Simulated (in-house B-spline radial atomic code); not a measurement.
Whole-atom quantities along the 65-electron series, configuration [Kr] 4d10 4f14 5s2 5p3. Computed with a B-spline radial code for spherical atoms: non-relativistic Hartree-Fock, average of the configuration, point nuclei.

For ions that NIST doesn't list, the configuration is carried over from the isoelectronic series.

This level leaves out relativity, spin-orbit splitting included, which matters for heavy ions.

```
  ion    Z  E/Z² (Eh)  Σ<r²> (bohr²)  n(0)/Z³ (bohr⁻³)  Lamb diamagnetic shielding (ppm)  repulsion over attraction
Sg41+  106    -3.1212         4.8878           0.72559                           13322.2                    0.11837
Bh42+  107     -3.129         4.7495           0.72583                             13468                    0.11748
Hs43+  108    -3.1367         4.6173           0.72605                           13613.8                    0.11659
Mt44+  109    -3.1443         4.4906           0.72628                           13759.6                    0.11572
Ds45+  110    -3.1518         4.3693            0.7265                           13905.4                    0.11486
Rg46+  111    -3.1592         4.2529           0.72671                           14051.1                    0.11401
Cn47+  112    -3.1665         4.1413           0.72693                           14196.9                    0.11317
Fl49+  114    -3.1807         3.9312           0.72734                           14488.4                    0.11152
Mc50+  115    -3.1876         3.8322           0.72755                           14634.2                    0.11072
Lv51+  116    -3.1945          3.737           0.72775                           14779.9                    0.10992
Ts52+  117    -3.2013         3.6454           0.72795                           14925.6                    0.10913
Og53+  118    -3.2079         3.5573           0.72815                           15071.3                    0.10836
```

With what power of Z does the column «Σ<r²> (bohr²)» change over this range?

A fit of the logarithm of its size against log Z from Z = 106 to 118 has slope -2.96. Unscreened non-relativistic hydrogenic orbitals would give -2.

Timing: 12 timed runs behind this took 0.06 to 0.23 s of wall time each (median 0.09 s), on one thread (processor not recorded).
